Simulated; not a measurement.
Problem. These are the eigenvalues of the occupied orbitals of an atom or ion with whole-number occupations (eV). Calculated with a radial shooting solver on a logarithmic mesh with Libxc functionals: scalar-relativistic Kohn-Sham, PBE, spin-polarised, spherical densities, finite nucleus; Fermi nuclear charge, rms radius of each element as measured or else 0.836 A^(1/3) + 0.57 fm.

1s up: -152244.2
1s down: -152215.3
2s up: -38429.34
2s down: -38369.23
2p up: -33386.12

Which element is it, and in what charge state? The configuration may be excited. Open shells, if any, are filled with parallel spins first.

Solution. Z = 99, einsteinium, charge +94: Es94+ in [He] 2s2 2p1. The list shows which subshells hold electrons but not how many an open one holds; the 1s level, -5594.9 hartree, gives Z - s = 105.8 by -(Z - s)^2/2, which with screening and relativity narrows Z to a few neighbours, and the depths of the outer levels then fix element, charge and occupations together.

Time and hardware: the run behind this took 0.08 s on one thread (processor not recorded).
